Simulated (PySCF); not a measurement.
Members of one series of related molecules.

All values: PBE0/pcSseg-1 (PySCF) at GFN2-xTB geometries, gas phase, one conformer each.

Question: Rank by the highest IAO charge on any atom, lowest value first.
A. `CNc1ccc(O)o1`
B. `OC1=CC=C(C(F)(F)F)O1`
C. `o1c(ccc1O)OC(F)F`

Answer: A (+0.373 e), C (+0.609 e), B (+0.801 e).

Question: Rank by LUMO energy, lowest first.
A. `c1(ccc(NC)o1)O`
B. `Oc1ccc(C(F)(F)F)o1`
C. `OC1=CC=C(OC(F)F)O1`
D. `C=Cc1ccc(O)o1`

Answer: D (-0.65 eV), B (-0.35 eV), C (0.51 eV), A (1.32 eV).

All values together:

| SMILES | formula | μ (D) | HOMO (eV) | LUMO (eV) | lowest IAO charge (e) | highest IAO charge (e) | lowest Hirshfeld charge (e) | highest Hirshfeld charge (e) |
| --- | --- | --- | --- | --- | --- | --- | --- | --- |
| CNc1ccc(O)o1 | C5H7NO2 | 2.60 | -4.94 | 1.32 | -0.468 (O) | +0.373 (H) | -0.190 (O) | +0.184 (H) |
| Oc1ccc(OC(F)F)o1 | C5H4F2O3 | 2.13 | -6.03 | 0.51 | -0.456 (O) | +0.609 (C) | -0.177 (O) | +0.202 (C) |
| CC#Cc1ccc(O)o1 | C7H6O2 | 1.33 | -5.68 | -0.24 | -0.457 (O) | +0.379 (C/H) | -0.177 (O) | +0.191 (H) |
| C=Cc1ccc(O)o1 | C6H6O2 | 0.48 | -5.68 | -0.65 | -0.456 (O) | +0.379 (C/H) | -0.176 (O) | +0.191 (H) |
| Oc1ccc(C(F)(F)F)o1 | C5H3F3O2 | 2.33 | -6.71 | -0.35 | -0.447 (O) | +0.801 (C) | -0.166 (O) | +0.249 (C) |

Conformers: `[CH3:1][NH:2][c:3]1[cH:4][cH:5][c:6]([OH:7])[o:8]1` with C1–N2–C3–C4 24°, C5–C6–O7–H 178°; `[OH:1][c:2]1[cH:3][cH:4][c:5]([O:6][CH:7]([F:8])[F:9])[o:10]1` with H–O1–C2–C3 176°, C4–C5–O6–C7 173°, C5–O6–C7–F8 -163°; `[CH3:1][C:2]#[C:3][c:4]1[cH:5][cH:6][c:7]([OH:8])[o:9]1` with C6–C7–O8–H 180°; `[CH2:1]=[CH:2][c:3]1[cH:4][cH:5][c:6]([OH:7])[o:8]1` with C1–C2–C3–C4 180°, C5–C6–O7–H 180°; `[OH:1][c:2]1[cH:3][cH:4][c:5]([C:6]([F:7])([F:8])[F:9])[o:10]1` with H–O1–C2–C3 180°.

Cost: 5 timed runs behind this (PBE0/pcSseg-1 NMR shielding; inputs of 13 to 15 atoms) took 35 to 82 s of wall time each (median 41 s), on one thread (processor not recorded).
